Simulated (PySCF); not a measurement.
One of the candidates below gave these computed data.

All candidates are C10H16.

| technique | computed result |
| --- | --- |
| 1H NMR | chemical shifts (computed TMS as zero) by class: 2.51 (1 H), 2.31 (1 H), 2.01 (2 H), 2.00 (1 H), 1.85 (2 H), 1.74 (1 H), 1.73 (2 H), 1.43 (2 H), 1.34 (2 H), 0.70 (2 H) ppm [GIAO PBE0/pcSseg-1] |
| Dipole | 0.07 D [PBE0/pcSseg-1] |
| Rotational structure | rotational constants A, B, C: 3.111, 0.932, 0.859 GHz [GFN2-xTB] |
| 13C NMR | chemical shifts (computed TMS as zero) by class: 56.4 (1 C), 38.0 (2 C), 37.8 (1 C), 37.2 (1 C), 32.1 (1 C), 31.7 (1 C), 23.7 (2 C), 16.7 (1 C) ppm [GIAO PBE0/pcSseg-1] |

Electronic properties: PySCF, gas phase, density fitting. Levels stand in brackets. Geometry: GFN2-xTB, one conformer, isolated molecule. Each NMR value is the plain mean over a class of atoms that symmetry, rotation or inversion makes alike.

Question: Which candidate is it?
A. `C=CC/C(=C/CC)C(=C)C`
B. `C=C[C@@]1(CCC)CCC1=C`
C. `C1CC([C@]23CC[C@H](C2)C3)C1`

Answer: C. It is `C1CC([C@]23CC[C@H](C2)C3)C1`. Numbering: `[CH2:1]1[CH2:2][CH:3]([C@:4]23[CH2:5][CH2:6][C@H:7]([CH2:8]2)[CH2:9]3)[CH2:10]1`. Its formula, C10H16, gives 3 degrees of unsaturation: 3 rings and 0 π bonds in the structure found. 10 carbons fall into 8 classes; from least to most shielded: sp3 carbon at a ring junction [C4] (56.4 ppm), four-membered-ring carbon [C8/C9] (38.0 ppm, 2 C, up to 3.1 ppm apart in this geometry), four-membered-ring carbon [C3] (37.8 ppm), sp3 carbon at a ring junction [C7] (37.2 ppm), ring CH2 carbon [C6] (32.1 ppm), ring CH2 carbon [C5] (31.7 ppm), four-membered-ring carbon [C2/C10] (23.7 ppm, 2 C), four-membered-ring carbon [C1] (16.7 ppm). Hydrogen classes from least to most shielded: 1 H on a four-membered-ring carbon, C3 (2.51 ppm), 1 H on an sp3 carbon at a ring junction, C7 (2.31 ppm), 2 H on 2 four-membered-ring carbons, C2/C10 (2.01 ppm), 1 H on a four-membered-ring carbon, C1 (2.00 ppm), 2 H on 2 four-membered-ring carbons, C2/C10 (1.85 ppm), 1 H on a four-membered-ring carbon, C1 (1.74 ppm), 2 H on a ring CH2 carbon, C6 (1.73 ppm), 2 H on 2 four-membered-ring carbons, C8/C9 (1.43 ppm), 2 H on a ring CH2 carbon, C5 (1.34 ppm), 2 H on 2 four-membered-ring carbons, C8/C9 (0.70 ppm). The optimised geometry has point group C1 and is an asymmetric top.

The others, at the same levels:
- `C=CC/C(=C/CC)C(=C)C` fails: it has 10 carbon classes against 8; its computed 13C shifts are 158.8 (1 C), 153.7 (1 C), 150.6 (1 C), 136.6 (1 C), 121.3 (1 C), 116.7 (1 C), 49.9 (1 C), 28.2 (1 C), 28.2 (1 C), 17.9 (1 C) ppm, 1H shifts are 6.12 (1 H), 5.60 (1 H), 5.40 (1 H), 5.23 (1 H), 5.12 (1 H), 4.85 (1 H), 2.98 (2 H), 2.18 (2 H), 2.04 (3 H), 1.01 (3 H) ppm and rotational constant A is 1.937 GHz (against 3.111 GHz).
- `C=C[C@@]1(CCC)CCC1=C` fails: it has 10 carbon classes against 8; its computed 13C shifts are 165.7 (1 C), 160.8 (1 C), 119.5 (1 C), 113.0 (1 C), 53.6 (1 C), 53.1 (1 C), 36.3 (1 C), 27.3 (1 C), 21.7 (1 C), 16.9 (1 C) ppm, 1H shifts are 6.76 (1 H), 5.43 (1 H), 5.32 (1 H), 5.30 (1 H), 5.25 (1 H), 2.76 (1 H), 2.67 (1 H), 2.25 (1 H), 2.11 (1 H), 1.64 (1 H), 1.59 (1 H), 1.52 (1 H), 1.32 (1 H), 0.97 (3 H) ppm and rotational constant A is 1.563 GHz (against 3.111 GHz).

Each candidate is one conformer, not necessarily the lowest. The conformers computed, where there is a choice (atom-mapped SMILES and torsion angles):
- `[CH2:1]=[CH:2][CH2:3]/[C:4](=[CH:5]/[CH2:6][CH3:7])[C:8](=[CH2:9])[CH3:10]`: C1–C2–C3–C4 126°, C2–C3–C4–C5 89°, C4–C5–C6–C7 -115°, C3–C4–C8–C9 -107°
- `[CH2:1]=[CH:2][C@@:3]1([CH2:4][CH2:5][CH3:6])[CH2:7][CH2:8][C:9]1=[CH2:10]`: C1–C2–C3–C4 -79°, C2–C3–C4–C5 -60°, C3–C4–C5–C6 -179°

The conformers of `C1CC([C@]23CC[C@H](C2)C3)C1` aren't listed.

Time and hardware: 3 timed runs behind this (PBE0/pcSseg-1 NMR shielding; inputs of 26 atoms) needed 64 s to 6.5 min of wall time each, on one thread of Intel Xeon at 2.5 GHz or Intel Xeon at 2.7 GHz (where recorded). Some hosts were shared with other jobs.
